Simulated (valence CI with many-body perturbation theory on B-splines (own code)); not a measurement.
## Mc CIII: fill in the table

Level of theory: configuration interaction combined with many-body perturbation theory (CI+MBPT): three valence electrons over a frozen Dirac-Fock core [Ne], radial functions for each j: 11 s, 11 p, 10 d, 8 f, 5 g, 2 h, with the one-electron correlation potential Σ1 (screened to all orders), the two-electron term Σ2, the three-electron term Σ3, Breit, model QED; selected single and double excitations, second order for the rest, scaled by the run's own slope (own B-spline code, finite nucleus).

No measured spectrum was set against this ion. As an estimate, large intervals hold to a few tenths of a per cent, small ones and those within an open d or f shell to about a per cent. The start configuration was taken from a lighter ion of the sequence.

```
                     Level  E (eV)
        (3s^2 3p1/2) J=1/2     0.0
        (3s 3p1/2^2) J=1/2   329.9
        (3s^2 3p3/2) J=3/2       ?
(3s 3p1/2 3p3/2) J=3/2 [a]       ?
    (3s 3p1/2 3p3/2) J=5/2  3836.1
(3s 3p1/2 3p3/2) J=3/2 [b]       ?
    (3s 3p1/2 3p3/2) J=1/2       ?
        (3s^2 3d3/2) J=3/2  3956.6
(3s 3p1/2 3d3/2) J=3/2 [a]  4166.2
     (3p1/2^2 3p3/2) J=3/2       ?
    (3s 3p1/2 3d3/2) J=5/2       ?
    (3s 3p1/2 3d3/2) J=1/2  4260.3
(3s 3p1/2 3d3/2) J=3/2 [b]  4284.9
        (3s^2 3d5/2) J=5/2  4549.5
     (3p1/2^2 3d3/2) J=3/2  4566.7
(3s 3p1/2 3d5/2) J=5/2 [a]  4823.8
    (3s 3p1/2 3d5/2) J=7/2  4852.5
(3s 3p1/2 3d5/2) J=5/2 [b]  4872.4
    (3s 3p1/2 3d5/2) J=3/2  4876.3
     (3p1/2^2 3d5/2) J=5/2  5217.7
```

Levels are named by their leading jj configuration (3d3/2^4 stands for four electrons in 3d with j = 3/2), which in mixed levels can hold well under half, so a name can repeat and another be missing. Letters in brackets count levels of one name in rising energy.

The levels stand in rising order. What does the calculation give for the missing energies?

(3s^2 3p3/2) J=3/2 3534.5; (3s 3p1/2 3p3/2) J=3/2 [a] 3803.1; (3s 3p1/2 3p3/2) J=3/2 [b] 3863.8; (3s 3p1/2 3p3/2) J=1/2 3889.6; (3p1/2^2 3p3/2) J=3/2 4201.8; (3s 3p1/2 3d3/2) J=5/2 4203.9.

Timing: the calculation behind this took 44 s (wall time) on one thread of AMD EPYC 9R45 (Zen 5). The host was shared, so the time is rough.
